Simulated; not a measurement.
Reactions of `C[O][Ga]([Cl])[Cl]`.

Gas-phase electronic energies from the program, PBE0-D4/def2-TZVP geometries. CCSD(T)/CBS adds triple-zeta CCSD(T) − MP2 to the extrapolated MP2 energy (def2 sets, frozen cores). This one scheme is used for every species. Functionals use def2-TZVPP. For Ga, V outer-core shells are correlated without core-valence functions, which leaves a few kJ/mol of doubt a bond. Scalar relativity is left out up to krypton. One conformer a species, not always the lowest.

| reaction | ωB97M-V (kcal/mol) | ωB97X-V (kcal/mol) | HF/CBS(def2) (kcal/mol) |
| --- | --- | --- | --- |
| `C[O][Ga]([Cl])[Cl]` + `CC#N` → `[Cl][GaH][Cl]` + `COCC#N` | 31.1 | 31.3 | 32.1 |
| `C[O][Ga]([Cl])[Cl]` + H₂O → `[OH][Ga]([Cl])[Cl]` + CH₃OH | -0.9 | -0.9 | -1.9 |
| `C[O][Ga]([Cl])[Cl]` + `C#C` → `C#[C][Ga]([Cl])[Cl]` + CH₃OH | 4.0 | 4.5 | 3.8 |
| `C[O][Ga]([Cl])[Cl]` + `CC(C)NB(F)Cl` → `CC(C)[NH][Ga]([Cl])[Cl]` + `COB(F)Cl` | -1.3 | -1.0 | -1.4 |
| `C[O][Ga]([Cl])[Cl]` + `F[SiH](F)S[SiH2]Cl` → `[F][Ga]([Cl])[Cl]` + `CO[SiH](F)S[SiH2]Cl` | 2.1 | 2.0 | 1.3 |
| `C[O][Ga]([Cl])[Cl]` + `[NH]=[V]([F])([F])[F]` → `C[N]=[V]([F])([F])[F]` + `[OH][Ga]([Cl])[Cl]` | -16.0 | -15.8 | -15.7 |
| `C[O][Ga]([Cl])[Cl]` + `Oc1ccccc1` → `COc1ccccc1` + `[OH][Ga]([Cl])[Cl]` | -3.6 | -3.4 | -2.7 |
| `C[O][Ga]([Cl])[Cl]` + `O[B-]1(O)OC(C(F)(F)F)=CC(C(F)(F)F)=[O+]1` → `C[O][Ga]([OH])[Cl]` + `O[B-]1(Cl)OC(C(F)(F)F)=CC(C(F)(F)F)=[O+]1` | 18.8 | 18.1 | 22.2 |
| `C[O][Ga]([Cl])[Cl]` + `C[Si](C)(N)S` → `C[O][Ga]([CH3])[Cl]` + `C[Si](N)(S)Cl` | 0.1 | 0.7 | 3.7 |
| `C[O][Ga]([Cl])[Cl]` + `C#C[SiH2]S[SiH3]` → `C#[C][Ga]([Cl])[Cl]` + `CO[SiH2]S[SiH3]` | -11.7 | -11.0 | -13.3 |

Question: Give the CCSD(T)/CBS values in the same order. (An estimate is asked.)

Answer: Computed: 33.3, 0.2, 4.0, -2.2, 3.6, -17.5, -3.6, 17.8, -0.4, -11.1 kcal/mol.

Largest T1 diagnostic: 0.029, for `[NH]=[V]([F])([F])[F]`, so its coupled-cluster energy is less sure.

Wall-clock times of runs on species here (3 to 19 atoms): PBE0-D4/def2-TZVPP single point (27 runs), 0.2 to 13 s each on 2 to 11 threads, plus one NVIDIA H100 GPU for 7 of the runs; PBE0-D4/def2-TZVP vibrational analysis (19 runs), 0.8 s to 5.5 min each on 2 to 8 threads, plus one NVIDIA H100 GPU for 3 of the runs. They ran on various AMD EPYC, Arm Neoverse and Intel Xeon processors (where recorded). Some hosts and some GPUs were shared, and the program was a development build.
